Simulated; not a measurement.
All-electron atom: Md29+ in [Xe] 4f14 5d4 (the NIST ground configuration). All-electron calculation, non-relativistic Kohn-Sham, TPSS, spin-polarised, spherical densities, point nucleus; open shells are filled with parallel spins first (spin-orbit coupling, left out, can overturn this in heavy ions); meta-GGA in the generalised Kohn-Sham scheme; relativity is left out, which matters for an element this heavy. Program: a radial shooting solver on a logarithmic mesh with Libxc functionals.

Normalised radial functions P(r) = r R(r), r in bohr:

r	4f down	5d up
0.0007354	0.0000	0.0000
0.0009576	0.0000	0.0000
0.001247	0.0000	0.0000
0.001624	0.0000	0.0001
0.002114	0.0000	0.0002
0.002753	0.0000	0.0004
0.003585	0.0000	0.0008
0.004668	0.0000	0.0018
0.006078	0.0001	0.0038
0.007914	0.0002	0.0079
0.01031	0.0006	0.0160
0.01342	0.0016	0.0319
0.01747	0.0042	0.0615
0.02275	0.0107	0.1138
0.02963	0.0263	0.1997
0.03858	0.0616	0.3261
0.05023	0.1364	0.4831
0.06541	0.2822	0.6234
0.08517	0.5365	0.6482
0.1109	0.9195	0.4340
0.1433	1.3749	-0.0441
0.1865	1.7982	-0.6396
0.2429	1.9734	-0.9186
0.3163	1.7592	-0.5016
0.4118	1.2248	0.4877
0.5363	0.6320	1.3582
0.6983	0.2242	1.4459
0.9093	0.0488	0.8644
1.184	0.0056	0.2861
1.542	0.0003	0.0469
2.007	0.0000	0.0032

4f down: eigenvalue -1437.2 eV, 0 radial nodes, <r> = 0.290 bohr, 90 % of the charge inside 0.441 bohr. 5d up: eigenvalue -861.60 eV, 2 radial nodes at r = 0.140, 0.365 bohr, <r> = 0.640 bohr, 90 % of the charge inside 0.903 bohr.

Cost: the run behind this took 0.23 s of wall time on one thread (processor not recorded).
